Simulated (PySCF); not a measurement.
Static polarisabilities and like-pair C6 coefficients by linear response at CAM-B3LYP/def2-SVPD (PySCF, frozen core in the response, non-relativistic, gas phase), PBE0-D3(BJ)/def2-SVP geometries, one conformer each; atomic units unless stated.

```
label                      species      α    C6
    P         `C=CC(=C)/C=C/C=N/C`  122.9  4830
    Q                `CCOc1ccccc1`   98.9  3796
    R      `[BH3-][P+]1(C#CC)CCC1`  114.7  4864
    S  `[H]/N=C\[C@H]1C=CC[SiH2]1`   88.9  3061
    T        `O=[N+]([O-])c1cccs1`   80.8  2445
```

Problem. Estimate the unlike-pair coefficients by the rule C6(AB) = 2·C6(AA)·C6(BB) / [C6(AA)·αB/αA + C6(BB)·αA/αB], and compare with the geometric mean, for PQ, PR, PS, PT, QT, RS, RT and ST.

Solution. 
| pair | combination rule | geometric mean | ratio |
| --- | --- | --- | --- |
| PQ | 4262 | 4282 | 0.995 |
| PR | 4835 | 4847 | 0.997 |
| PS | 3828 | 3846 | 0.995 |
| PT | 3426 | 3436 | 0.997 |
| QT | 3046 | 3046 | 1.000 |
| RS | 3858 | 3859 | 1.000 |
| RT | 3448 | 3449 | 1.000 |
| ST | 2735 | 2736 | 1.000 |

The rule is exact for one-pole polarisabilities and never exceeds the geometric mean; the two meet where both partners have the same effective excitation energy. These unlike-pair values are estimates, not computed integrals.

Cost: 5 timed runs behind this (TDDFT CAM-B3LYP/def2-SVPD; inputs of 11 to 20 atoms) took 44 s to 7.2 min of wall time each (median 5 min), on one thread of Arm Neoverse N1 or Arm Neoverse V1 (where recorded). Some hosts were shared, so the times are rough.
